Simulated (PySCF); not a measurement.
# Diatomics of Cl with the sixth-period p block

HF with double-zeta basis sets in PySCF, for the lowest determinant that a PBE0 search found; no spin–orbit coupling. De refers to high-spin ground-configuration atoms. A positive dipole means M(−)Cl(+).

| M | basis | reference | state (unpaired electrons) | Re (Å) | ωe (cm⁻¹) | De (eV) | μ (D) |
| --- | --- | --- | --- | --- | --- | --- | --- |
| Tl | def2-SVP | RHF | singlet (closed shell) | 2.544 | 288 | 3.09 | -4.79 |
| Pb | def2-SVP | UHF | doublet (π ↑) | 2.513 | 317 | 2.30 | -4.40 |
| Bi | def2-SVP | UHF | triplet (π ↑↑) | 2.491 | 335 | 1.41 | -3.98 |
| At | def2-SVP | RHF | singlet (closed shell) | 2.458 | 372 | 0.59 | -2.49 |

The shortest bond is that of AtCl (2.458 Å), the longest that of TlCl (2.544 Å). TlCl is bound most strongly (3.09 eV) and AtCl least (0.59 eV).

The state changes along the series, so neighbouring rows are not always alike in their bonding.

Spin–orbit coupling is left out, which matters for elements this heavy, above all for dissociation energies. Where the molecule has an RHF reference, its open-shell atoms are computed with UHF. Hartree–Fock leaves out correlation, which carries a large part of most bond energies and some tenths to 1 eV of ionisation energies. States were picked by a PBE0 search and need not be the measured ground states.
